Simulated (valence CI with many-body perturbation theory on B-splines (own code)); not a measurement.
# E1 line list for Es XCV

Computed by configuration interaction combined with many-body perturbation theory (CI+MBPT): three valence electrons over a frozen Dirac-Fock core [He], radial functions for each j: 11 s, 11 p, 9 d, 7 f, 5 g, 2 h, 1 i, with the one-electron correlation potential Σ1, the two-electron term Σ2, the three-electron term Σ3, Breit, model QED; selected CI, second order for the rest (own B-spline code, finite nucleus).

The last digits are not significant, and no measured levels were compared; by estimate large intervals hold to a few tenths of a per cent, small ones and those within an open d or f shell to about a per cent.

Lines 201 to 237 of 237 in falling wavelength, among levels below 2242.3 Ry, chosen from the strongest by gf and those to the six lowest levels. Wavelengths and rates use the calculated energies. Electric multipoles are in the length gauge, E1 and E2 with the static RPA response of the core. Weak lines are less certain than strong ones. Lines between different terms over intervals too small for the method are left out, as are lines whose strength nearly cancels. The highest levels of a list are the least certain.

Levels are named by their leading jj configuration (3d3/2^4 stands for four electrons in 3d with j = 3/2), which in mixed levels can hold well under half, so a name can repeat and another be missing. Letters in brackets count levels of one name in rising energy.

```csv
λ vac (nm),Upper,Lower,A (s⁻¹),S (a.u.) with core polarisation,S without
0.05160,(2p1/2 2p3/2 3p3/2) J=3/2 [a],(2s 2p1/2 2p3/2) J=3/2 [b],5.55e+14,1.51e-04,1.50e-04
0.05156,(2s 2p1/2 3p3/2) J=3/2 [a],(2s^2 2p1/2) J=1/2,4.06e+14,1.10e-04,1.10e-04
0.05151,(2s 2p3/2 3p3/2) J=3/2 [a],(2s^2 2p3/2) J=3/2,9.82e+14,2.65e-04,2.65e-04
0.05151,(2p1/2 2p3/2 3p3/2) J=5/2 [b],(2s 2p1/2 2p3/2) J=3/2 [b],3.16e+14,1.28e-04,1.28e-04
0.05151,(2p1/2 2p3/2 3p3/2) J=3/2 [b],(2s 2p1/2 2p3/2) J=3/2 [b],2.19e+14,5.90e-05,5.89e-05
0.05147,(2s 2p3/2 3d5/2) J=5/2,(2s 2p1/2 2p3/2) J=3/2 [b],2.32e+14,9.36e-05,9.36e-05
0.05147,(2s 2p1/2 3p3/2) J=3/2 [b],(2s^2 2p1/2) J=1/2,9.44e+14,2.54e-04,2.54e-04
0.05146,(2p1/2^2 3p3/2) J=3/2,(2s 2p1/2^2) J=1/2,6.05e+14,1.63e-04,1.63e-04
0.05146,(2s 2p1/2 3p3/2) J=1/2,(2s^2 2p1/2) J=1/2,1.60e+15,2.15e-04,2.15e-04
0.05145,(2s 2p3/2 3p3/2) J=5/2 [a],(2s^2 2p3/2) J=3/2,9.06e+14,3.65e-04,3.65e-04
0.05143,(2s 2p3/2 3p3/2) J=1/2 [a],(2s^2 2p3/2) J=3/2,1.61e+15,2.16e-04,2.16e-04
0.05142,(2p1/2 2p3/2 3p3/2) J=1/2 [b],(2s 2p1/2 2p3/2) J=3/2 [b],6.63e+14,8.90e-05,8.89e-05
0.05138,(2s 2p1/2 3d5/2) J=3/2,(2s 2p1/2^2) J=1/2,3.86e+14,1.03e-04,1.03e-04
0.05134,(2p1/2 2p3/2 3p3/2) J=3/2 [a],(2s 2p1/2 2p3/2) J=5/2,1.31e+14,3.50e-05,3.50e-05
0.05134,(2p1/2 2p3/2 3p3/2) J=7/2,(2s 2p1/2 2p3/2) J=5/2,9.93e+14,5.31e-04,5.30e-04
0.05133,(2s 2p1/2 4d3/2) J=5/2,(2s 2p1/2 2p3/2) J=5/2,3.08e+14,1.23e-04,1.23e-04
0.05132,(2s 2p1/2 4d3/2) J=3/2 [a],(2s 2p1/2 2p3/2) J=3/2 [a],1.81e+14,4.83e-05,4.83e-05
0.05127,(2p1/2 2p3/2 3p3/2) J=5/2 [a],(2s 2p1/2 2p3/2) J=3/2 [a],1.02e+15,4.06e-04,4.06e-04
0.05126,(2s^2 4d3/2) J=3/2,(2s^2 2p3/2) J=3/2,3.32e+14,8.83e-05,8.83e-05
0.05126,(2p1/2 2p3/2 3p3/2) J=5/2 [b],(2s 2p1/2 2p3/2) J=5/2,3.06e+14,1.22e-04,1.22e-04
0.05125,(2p1/2 2p3/2 3p3/2) J=3/2 [b],(2s 2p1/2 2p3/2) J=5/2,1.07e+14,2.83e-05,2.83e-05
0.05123,(2s 2p3/2 3p3/2) J=5/2 [b],(2s^2 2p3/2) J=3/2,6.98e+14,2.78e-04,2.78e-04
0.05121,(2s 2p3/2 3d5/2) J=5/2,(2s 2p1/2 2p3/2) J=5/2,1.65e+14,6.58e-05,6.57e-05
0.05117,(2s 2p3/2 3p3/2) J=3/2 [b],(2s^2 2p3/2) J=3/2,5.44e+14,1.44e-04,1.44e-04
0.05117,(2p1/2 2p3/2 3p3/2) J=3/2 [b],(2s 2p1/2 2p3/2) J=3/2 [a],4.01e+14,1.06e-04,1.06e-04
0.05089,(2s^2 4d5/2) J=5/2,(2s^2 2p3/2) J=3/2,1.74e+15,6.80e-04,6.80e-04
0.04185,(2s 2p1/2 4p1/2) J=1/2 [a],(2s^2 2p1/2) J=1/2,4.18e+14,3.03e-05,3.02e-05
0.04179,(2s 2p1/2 4p1/2) J=3/2,(2s^2 2p1/2) J=1/2,7.94e+14,1.14e-04,1.14e-04
0.04178,(2p1/2^2 4p1/2) J=1/2,(2s 2p1/2^2) J=1/2,1.28e+15,9.20e-05,9.19e-05
0.04176,(2s 2p1/2 4p1/2) J=1/2 [b],(2s^2 2p1/2) J=1/2,3.52e+14,2.53e-05,2.53e-05
0.04144,(2s 2p1/2 4d3/2) J=3/2 [a],(2s 2p1/2^2) J=1/2,6.82e+14,9.58e-05,9.59e-05
0.04138,(2s 2p1/2 4d3/2) J=3/2 [b],(2s 2p1/2^2) J=1/2,2.02e+15,2.83e-04,2.83e-04
0.04137,(2s 2p1/2 4d3/2) J=1/2,(2s 2p1/2^2) J=1/2,2.58e+15,1.80e-04,1.81e-04
0.04121,(2s^2 4d3/2) J=3/2,(2s^2 2p1/2) J=1/2,2.01e+15,2.77e-04,2.77e-04
0.04084,(2s 2p1/2 4p3/2) J=3/2 [a],(2s^2 2p1/2) J=1/2,2.63e+14,3.54e-05,3.54e-05
0.04079,(2s 2p1/2 4p3/2) J=3/2 [b],(2s^2 2p1/2) J=1/2,5.49e+14,7.35e-05,7.34e-05
0.04078,(2s 2p1/2 4p3/2) J=1/2,(2s^2 2p1/2) J=1/2,8.26e+14,5.53e-05,5.53e-05
```

Time and hardware: the run behind this took 2.3 min (wall time) on one thread of Arm Neoverse V2. The host was shared with other jobs.
